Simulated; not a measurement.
Reactions of C2H5FSZn, SMILES `[CH3][Zn][CH](F)S`.

Calculated with an electronic-structure code (gas phase, PBE0-D4/def2-TZVP geometries, no zero-point term in ΔE). CCSD(T)/CBS is the MP2 limit (def2-TZVPP, def2-QZVPP) plus CCSD(T) − MP2 in def2-TZVPP, frozen cores. This one scheme is used for every species. Functionals use def2-TZVPP. Scalar relativity is left out up to krypton. Each species was taken in one conformer, which may not be the lowest.

```
                                                                      reaction  r2SCAN-D4 (kcal/mol)  B2PLYP (kcal/mol)
          `[CH3][Zn][CH](F)S` + `F[SiH2]P` → `[CH3][Zn][PH2]` + `F[SiH2]C(F)S`                 -10.4              -10.7
                          `[CH3][Zn][CH](F)S` + NH₃ → `[CH3][Zn][NH2]` + `FCS`                  -9.2              -10.7
                           `[CH3][Zn][CH](F)S` + NH₃ → `NC(F)S` + `[CH3][ZnH]`                   4.7                5.1
`[CH3][Zn][CH](F)S` + `F[SiH2][SiH2]Cl` → `[CH3][Zn][SiH2]Cl` + `F[SiH2]C(F)S`                  -9.5               -9.8
                     `[CH3][Zn][CH](F)S` + SiH₄ → `FC([SiH3])S` + `[CH3][ZnH]`                  -1.0               -0.5
```

(1) Give the CCSD(T)/CBS values in the same order. (An estimate is asked.)

Largest T1 diagnostic: 0.014, for `[CH3][Zn][PH2]`.

Results:

(1) The program gave: -11.0, -9.9, 6.8, -9.7, -0.5 kcal/mol.

Wall times of runs on species here (4 to 10 atoms): PBE0-D4/def2-TZVPP single point (13 runs), 0.45 to 4.5 s each; PBE0-D4/def2-TZVP vibrational analysis (11 runs), 7.5 s to 2.4 min each. They ran on 2 to 4 threads of various AMD EPYC, Arm Neoverse and Intel Xeon processors (where recorded). Some hosts were shared with other jobs. The program was a development build.
